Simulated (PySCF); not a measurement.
Al2(mu-OH)2(H)4 (Al₂H₆O₂), SMILES [AlH2][OH].[AlH2][OH] (of the two monomers; the molecule is their bridged dimer), neutral, multiplicity 1.

Geometry optimised at PBE-D3(BJ)/def2-SVP. The geometry has at least one imaginary mode, so it is a saddle point at that level. The isomer is the one that the SMILES or the coordinates give; other isomers of the formula were not compared.

These are PySCF with PBE-D3(BJ)/def2-SVP values and carry that method's errors.

Frequencies are harmonic and unscaled.

Computed vibrational spectrum:
```
mode  ν (cm⁻¹)  IR (km/mol)  moving atoms (share of kinetic energy)
----  --------  -----------  --------------------------------------
1         269i          0.0                                  H 92 %
2           64         51.2                 H 45 %, O 44 %, Al 11 %
3          165        145.2                         H 82 %, Al 11 %
4          369          0.0                  Al 72 %, O 19 %, H 9 %
5          386          0.0                                 H 100 %
6          438          0.0                          H 80 %, O 20 %
7          468          0.0                 O 50 %, Al 38 %, H 11 %
8          504          6.1                 O 50 %, H 32 %, Al 19 %
9          510          0.0                         H 85 %, Al 15 %
10         579        233.7                 H 72 %, Al 14 %, O 14 %
11         580        138.8                 O 45 %, Al 34 %, H 21 %
12         618          0.0                                  H 92 %
13         625          0.0                         O 75 %, Al 19 %
14         745        556.5                 H 68 %, Al 23 %, O 10 %
15         754        313.4                                  H 95 %
16         784          0.0                                  H 93 %
17         823          0.0                          H 81 %, O 17 %
18         847        553.6                          H 78 %, O 18 %
19        1869        243.1                                  H 99 %
20        1871          0.0                                  H 95 %
21        1875        586.2                                  H 95 %
22        1880          0.0                                  H 98 %
23        3830          0.0                                  H 94 %
24        3833        290.0                                  H 94 %
```
